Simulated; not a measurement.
Harmonic frequencies (cm⁻¹) at PBE0-D4/def2-TZVP from the program: 162, 296, 448, 517, 730, 819, 875, 877, 966, 996, 1023, 1160, 1254, 1324, 1331, 1416, 1517, 1727, 2586, 2677, 3167, 3197, 3268, 3597.

Each molecule was computed in one conformer, which needn't be the lowest.

**Question.** Which molecule is it?
A. `BNC=C`
B. `CN1BC1`
C. `C=NBC`
D. `BCC=N`

**Answer.** A.

Wall-clock times of runs on species here: PBE0-D4/def2-TZVP vibrational analysis (4 runs), 56 s to 2.1 min each. They ran on 2 to 4 threads of various AMD EPYC, Arm Neoverse and Intel Xeon processors. Shared hosts; development build.
